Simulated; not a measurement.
Harmonic frequencies (cm⁻¹) at PBE0-D4/def2-TZVP from the program: 90, 111, 152, 347, 365, 452, 494, 523, 636, 729, 781, 873, 924, 934, 939, 2205, 2214, 2221, 2228, 2236, 2440.

Each molecule was computed in one conformer, which needn't be the lowest.

Q: Which molecule is it?
A. `OC1=NCN1`
B. `[SiH3][SiH2][SeH]`
C. `O=C[NH][GeH3]`
D. `C=[C]([GaH2])[GaH][F]`

A: B.

Wall times of runs on species here: PBE0-D4/def2-TZVP vibrational analysis (4 runs), 59 s to 3 min each. They ran on 2 to 4 threads of AMD EPYC 7R13 or Arm Neoverse V1 (where recorded), plus one NVIDIA H100 GPU for one of the runs. Some shared hosts and GPUs; development build.
